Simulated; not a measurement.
Basis sets compared for Cu(CNMe)H (C2H4CuN). The state is a singlet with charge 0. Geometry PBE0-D4/def2-SVP. The program on 2 threads of Arm Neoverse N1 on a shared host; times are rough, and most runs start from earlier orbitals.

```xyz
8

C    -0.463    0.090   -0.785
C     0.833   -0.166    1.421
Cu   -1.397    0.278   -2.380
N     0.129   -0.024    0.213
H     0.355    0.436    2.207
H     1.871    0.173    1.293
H     0.837   -1.221    1.731
H    -2.166    0.435   -3.698
```

Another isomer (singlet) lies 0.68 eV lower at PBE0-D4/def2-TZVP; other spin states weren't run for this one.

Binding counts from free atoms (C triplet, Cu doublet, N quartet, H doublet) in the same basis, without a counterpoise term.

```json
{"level": "PBE-D4/def2-SVP", "functions": "93", "energy (Eh)": "-1773.1088", "HOMO (eV)": "-4.72", "LUMO (eV)": "-1.60", "binding per atom (eV)": "3.98", "wall time": "2.1 s"}
{"level": "PBE0-D4/def2-SVP", "functions": "93", "energy (Eh)": "-1773.1125", "HOMO (eV)": "-5.72", "LUMO (eV)": "-0.69", "binding per atom (eV)": "3.82", "wall time": "2.8 s"}
```

(1) Estimate the rows for PBE-D4/def2-TZVP (with forces), PBE0-D4/def2-TZVP.

## Answers

(1) 
| level | functions | energy (Eh) | HOMO (eV) | LUMO (eV) | binding per atom (eV) | wall time |
| --- | --- | --- | --- | --- | --- | --- |
| PBE-D4/def2-TZVP (with forces) | 162 | -1773.5126 | -4.97 | -1.86 | 3.90 | 4.8 s |
| PBE0-D4/def2-TZVP | 162 | -1773.5050 | -5.96 | -0.91 | 3.75 | 6 s |
